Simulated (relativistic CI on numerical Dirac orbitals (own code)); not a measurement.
**Radial parameters of Hs LXXVII**

Computed by Dirac-Coulomb-Breit CI, KLI orbitals optimised for each configuration, a model potential for QED, unscaled Slater integrals (own radial code, finite nucleus).

Slater integrals F^k, G^k are unscaled and averaged over j, outside the closed core [Ar] 3d10; ζ comes from projecting the Hamiltonian with its Breit term on Σ l·s of the shell.

- 4s²4p²: F^2(4p,4p) = 416210, ζ(4p) = 4.1575e+06 cm⁻¹; <r>(4p) = 0.237, <r^2>(4p) = 0.06418 (bohr units).
- 4s²4p4d: ζ(4p) = 4.1608e+06, F^2(4p,4d) = 412700, G^1(4p,4d) = 501120, G^3(4p,4d) = 322000, ζ(4d) = 459800 cm⁻¹; <r>(4p) = 0.237, <r^2>(4p) = 0.0642, <r>(4d) = 0.2372, <r^2>(4d) = 0.06461 (bohr units).
- 4s4p³: F^2(4p,4p) = 416230, G^1(4s,4p) = 539090, ζ(4p) = 4.1551e+06 cm⁻¹; <r>(4s) = 0.2232, <r^2>(4s) = 0.05643, <r>(4p) = 0.237, <r^2>(4p) = 0.06417 (bohr units).

Averages of the first 10 configurations, taken without configuration mixing, which lowers the lowest level and can move excited configurations by several eV; other configurations of the list can lie among them:

```tsv
Configuration	Parity	States	Average energy above the lowest level (eV)
4s²4p²	even	15	1028.2
4s²4p4d	odd	60	1660.4
4s4p³	odd	40	1746.3
4s²4d²	even	45	2298.2
4s²4p4f	even	84	2044.3
4p⁴	even	15	2483.2
4s4p²4d	even	300	2370.5
4s²4f²	even	91	3063.0
4s4p²4f	odd	420	2754.5
4p²4d²	even	675	3721.1
```

The run behind this took 1.5 s of wall time on one thread (processor not recorded).
